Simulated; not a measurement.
Question: Numerical settings for the astatine ion At2+, [Hg] 6p3. All-electron calculation, scalar-relativistic Kohn-Sham, BLYP, spin-polarised, spherical densities, finite nucleus; open shells are filled with parallel spins first (spin-orbit coupling, left out, can overturn this in heavy ions); Fermi nuclear charge, rms radius 5.5391 fm. Program: a radial shooting solver on a logarithmic mesh with Libxc functionals. The defaults (mesh step 0.008 in ln r, mesh end at 40 bohr or more with all orbitals vanishing there, Anderson mixing 0.5 over 9 steps, residual threshold near 1e-9 with the energy settled to 1e-9 hartree or 1e-11 of itself, here a cap of 90 iterations) give E = -22860.043 hartree and 6p at -23.695 eV in 15 iterations. Run on one thread of a shared host, so times are rough (Intel(R) Xeon(R) Platinum 8488C): 0.35 s of CPU time, 0.35 s wall, 15 iterations on 2299 mesh points. One setting is changed at a time: mesh step in ln r 0.03; mesh step in ln r 0.012; mesh step in ln r 0.02; mesh end (bohr) 1; mesh end (bohr) 12; residual threshold 1e-05; residual threshold 0.001; mixing 0.2; linear mixing, mixing 0.5; linear mixing, mixing 0.05; mixing history 2; iteration cap 5. Which runs fail to converge, and which converge to a wrong energy?

Answer: Not converged within the cap: mesh end (bohr) 1; linear mixing, mixing 0.05; iteration cap 5. No run marked as converged misses the energy by more than 1 mhartree.
